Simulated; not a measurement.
Input (CCSD(T)/STO-3G):

Input:
```yaml
crystal:
  periodic: [false, false, false]
  atoms:
    - {symbol: C, position_ang: [-2.40572217, 0.19589053, -0.10945038]}
    - {symbol: C, position_ang: [-0.98179752, 0.36282453, 0.41768322]}
    - {symbol: C, position_ang: [0.04623637, -0.30218221, -0.48837562]}
    - {symbol: S, position_ang: [1.76781554, -0.20198827, 0.11709108]}
    - {symbol: H, position_ang: [-2.67828148, -0.85968184, -0.18057449]}
    - {symbol: H, position_ang: [-3.12744383, 0.68218435, 0.54880034]}
    - {symbol: H, position_ang: [-2.51422136, 0.63418117, -1.10428319]}
    - {symbol: H, position_ang: [-0.74342541, 1.42639086, 0.50893567]}
    - {symbol: H, position_ang: [-0.89720017, -0.05886426, 1.42168843]}
    - {symbol: H, position_ang: [-0.00028286, 0.10515515, -1.49922205]}
    - {symbol: H, position_ang: [-0.14885085, -1.37378329, -0.56566815]}
    - {symbol: H, position_ang: [1.87235736, 1.13703297, 0.07772288]}
basis:
  gaussian:
    orbitals: STO-3G
magnetization: {spin_polarized: false}
correlation: {method: ccsd_t, electrons: outside_noble_gas}
```

Output:

```
Functional definition: HF
integrals: 0.01 GiB planned
420 factors; integrals over basis functions are off by at most 4.4e-5 eV
mean field: 0.09 GiB planned
mean field evaluation 1: about -13877.8449 eV, gradient 1.7e1 eV
mean field evaluation 2: about -13878.0670 eV, gradient 1.7e1 eV
mean field evaluation 4: about -13879.3005 eV, gradient 1.1e0 eV
mean field evaluation 8: about -13879.3050 eV, gradient 1.5e-6 eV
mean field -13879.30495283 eV, -510.0550492856 hartree, gradient 6.4e-7 eV, S^2 0.000000; 0 other end points of the search recorded, 0 dependent functions left out
8 core orbitals not correlated
reference -13879.30495283 eV, -510.0550492856 hartree; 13, 13 occupied and 11, 11 virtual orbitals, 420 factors
second order -4.95665203 eV of doubles, -0.00000000 eV of singles
coupled cluster: 0.05 GiB planned
cycle   1  -6.07412245 eV  change    -1.1e0 eV  update   7.5e-2
cycle   2  -6.59928862 eV  change   -5.3e-1 eV  update   2.8e-2
cycle   3  -6.62880548 eV  change   -3.0e-2 eV  update   5.0e-3
cycle   4  -6.63234249 eV  change   -3.5e-3 eV  update   1.4e-3
cycle   5  -6.63219776 eV  change    1.4e-4 eV  update   3.4e-4
cycle   6  -6.63213186 eV  change    6.6e-5 eV  update   7.3e-5
cycle   7  -6.63212989 eV  change    2.0e-6 eV  update   2.7e-5
perturbative correction -0.03655757 eV, -0.0013434660 hartree
Total energy: -13885.97364029 eV, -510.3001190297 hartree
```
